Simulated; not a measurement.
Reactions of `N=COBN`.

Computed with an electronic-structure code on PBE0-D4/def2-TZVP structures; ΔE is electronic, products minus reactants. CBS: MP2 limit from def2 TZ/QZ plus the TZ coupled-cluster correction, frozen cores. This one scheme is used for every species, atoms too. DFT in def2-TZVPP. B3LYP here is the variant with VWN-RPA as its local correlation; programs differ in this. Open shells (•) are unrestricted, without spin–orbit coupling. Spin–orbit coupling would lower the free atoms: a little for B, C, O. Bonds to Br, Ge, Se are less sure, by a few kJ/mol each and by 10 to 20 or more in all where they break to atoms, as the def2 sets lack core-valence functions. Scalar relativity is left out up to krypton. One conformer a species, not always the lowest.

| reaction | MP2/CBS(def2) (kcal/mol) | B3LYP-D4 (kcal/mol) | r2SCAN-D4 (kcal/mol) |
| --- | --- | --- | --- |
| `N=COBN` + `[SiH3][SeH]` → `NB[Se][SiH3]` + `N=CO` | 8.3 | 11.1 | 9.4 |
| `N=COBN` + H–F → `NBF` + `N=CO` | -6.2 | -8.5 | -9.5 |
| `N=COBN` → B• + C• + 5 H• + 2 N• + O• | 990.1 | 977.5 | 971.5 |
| `N=COBN` + `CC(F)S` → `NBS` + `CC(F)OC=N` | 10.1 | 10.0 | 8.1 |
| `N=COBN` + `[SH][GeH3]` → `NB[S][GeH3]` + `N=CO` | 6.9 | 9.2 | 7.2 |
| `N=COBN` + H₂ → `BOC=N` + NH₃ | 28.7 | 28.7 | 29.8 |
| `N=COBN` + HBr → `N=CBr` + `NBO` | 4.3 | 5.9 | 5.7 |
| `N=COBN` + `CCN` → `CCNBN` + `N=CO` | 1.1 | 1.5 | 0.8 |
| `N=COBN` + CH₃OH → `COC=N` + `NBO` | -7.1 | -6.3 | -7.5 |
| `N=COBN` + NH₃ → `NBN` + `N=CO` | 3.2 | 3.1 | 2.3 |

(1) Give the CCSD(T)/CBS values in the same order. (Best estimate.)

Largest T1 diagnostic: 0.015, for `BOC=N`.

## Answers

(1) Computed: 9.8, -6.7, 967.1, 9.6, 8.2, 27.4, 5.5, 1.7, -6.4, 3.6 kcal/mol.

Wall-clock times of runs on species here (2 to 14 atoms): PBE0-D4/def2-TZVPP single point (22 runs), 0.05 to 7 s each; r2SCAN-D4/def2-TZVPP single point (22 runs), 0.2 to 10 s each; PBE0-D4/def2-TZVP relaxation (22 runs), 0.15 to 48 s each; PBE0-D4/def2-TZVP vibrational analysis (19 runs), 0.15 s to 4.3 min each. They ran on 2 to 4 threads of various AMD EPYC, Arm Neoverse and Intel Xeon processors (where recorded). Some hosts were shared with other jobs. The program was a development build.
